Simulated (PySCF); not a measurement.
**CH6ClFGe2**

The system: CH6ClFGe2, a small molecule; neutral, singlet. The structure, one conformer, was relaxed in the gas phase by PBE0-D3(BJ)/def2-SVP. No frequency run checks that it is a minimum.

SMILES: [CH3][Ge]([F])([Cl])[GeH3]

```
atom   x (Å)   y (Å)   z (Å)
 Ge1   0.188  -0.550   0.410
  C2   1.866   0.236  -0.145
 Ge3  -1.918   0.443  -0.249
  F4   0.224  -0.616   2.156
 Cl5   0.167  -2.619  -0.232
  H6   1.927   1.277   0.203
  H7   1.947   0.211  -1.241
  H8   2.692  -0.344   0.291
  H9  -3.059  -0.294   0.465
 H10  -1.935   1.935   0.123
 H11  -2.064   0.292  -1.772
```

Shieldings: GIAO PBE0/pcSseg-1. Shifts are against computed references at the same level: C TMS (σ 184.4 ppm), H TMS (σ 31.27 ppm). Core levels by delta-SCF with SCAN, pcX-2 on the ionised atom and pcseg-1 elsewhere, spin-free X2C (2p3/2 is the spin-free 2p value less a third of a first-order spin-orbit splitting); from the vacuum level, for chosen atoms.

(1) Give the NMR and core-level values of the distinct atoms.

(2) By CAM-B3LYP/def2-SVPD (TDDFT singlets, Tamm-Dancoff triplets, ionisation by delta-SCF), where does absorption start, and what does vertical ionisation take?

Answers

(1) 
```tsv
atoms	bonded to	σ (ppm)	δ (ppm)	core level (eV)
Ge1	1 C + 1 Cl + 1 F + 1 Ge	1145.6	-	-
C2	1 Ge + 3 H	173.5	10.9	1s 290.84
Ge3	1 Ge + 3 H	1648.2	-	-
F4	1 Ge	331.6	-	1s 691.07
Cl5	1 Ge	855.1	-	2p3/2 205.43
H6 H7 H8	1 C	30.28	0.99	-
H9 H10 H11	1 Ge	27.45	3.82	-
```

Values are those of this one static structure, with the three H of a rotating XH3 group averaged; atoms that internal rotation interchanges would show their mean in an NMR spectrum.

(2) The lowest singlet lies at 6.79 eV (f 0.150), the strongest of the first 6 at 7.26 eV (f 0.301), the lowest triplet at 6.00 eV; vertical ionisation takes 10.30 eV.

Shieldings and excitations lack spin-orbit coupling, which matters at and next to atoms heavier than Zn.

The 3 runs behind this took 3.5 min in all, one thread each of Arm Neoverse V1 on a shared host, launched as `OMP_NUM_THREADS=1 python cluster_run.py task.json out`.
